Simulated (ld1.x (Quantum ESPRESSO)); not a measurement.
# Transferability test, TM semilocal potential for americium

* Element: americium (Am)
* Generator: ld1.x (Quantum ESPRESSO) 7.5
* Type: norm-conserving Troullier–Martins (semilocal form)
* Functional: PBE
* Relativity: scalar-relativistic
* Frozen core: [Rn] 5f6
* Valence charge: 3
* Reference configuration: 6d1 7s0 7p0 (charge +2)
* Partial waves: 7s (bound, empty): rc 3.00 bohr; 6d (bound): rc 2.30 bohr; 7p (bound, empty): rc 3.10 bohr
* Local potential: the p channel
* Core correction: a·sin(br)/r model core inside 1.18 bohr

Energies are relative to the spin-unpolarised reference configuration 6d1 7s0 7p0; without spin polarisation the order of configurations can differ from experiment.

(1) Give the all-electron excitation energy and the error of the potential for: 6d1 7s2 7p0; 6d1 7s1 7p0; 6d1 7s1.5 7p0; 6d2 7s1 7p0; 6d1 7s1 7p1; 6d2 7s0 7p0; 6d0 7s2 7p1.

Levels in the configuration 6d1 7s1 7p0:

| level | all-electron (eV) | pseudo (eV) |
| --- | --- | --- |
| 6d | -7.868 | -7.771 |
| 7s | -9.741 | -9.687 |

Results:

(1)

| valence configuration | charge | ΔE all-electron (eV) | error AE − PS (meV) |
| --- | --- | --- | --- |
| 6d1 7s2 7p0 | 0 | -19.675 | -72 |
| 6d1 7s1 7p0 | +1 | -12.643 | -28 |
| 6d1 7s1.5 7p0 | +0.5 | -16.821 | -52 |
| 6d2 7s1 7p0 | 0 | -17.265 | -144 |
| 6d1 7s1 7p1 | 0 | -16.219 | -3.6 |
| 6d2 7s0 7p0 | +1 | -10.670 | -117 |
| 6d0 7s2 7p1 | 0 | -18.243 | -28 |

Timing: the calculation behind this needed 3.3 s on one thread (processor not recorded).
